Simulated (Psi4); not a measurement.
Here is a job for Psi4.
```
memory 2 GB

molecule mol {
0 1
C     1.650733   -1.292745   -0.291539
C     0.271501   -0.702241   -0.179611
Br    0.295038    1.240739   -0.175365
C    -0.912803   -1.353971   -0.836217
C    -0.776670   -1.370114    0.655903
F    -1.636639   -0.613505    1.383014
H     1.596016   -2.379589   -0.274376
H     2.276338   -0.959250    0.535158
H     2.118301   -0.979872   -1.223965
H    -1.680263   -0.713822   -1.245402
H    -0.763001   -2.273463   -1.381938
H    -0.540541   -2.283894    1.189971
}

set {
  basis def2-svpd
  reference rks
}

energy('cam-b3lyp')
print_variables()
```

What total energy does CAM-B3LYP/def2-SVPD (Psi4) give?

-2829.5237 Eh

What is the computed nuclear repulsion energy (CAM-B3LYP/def2-SVPD)?

427.1390 Eh

Estimate the dipole moment that CAM-B3LYP/def2-SVPD returns for this input.

3.07 D
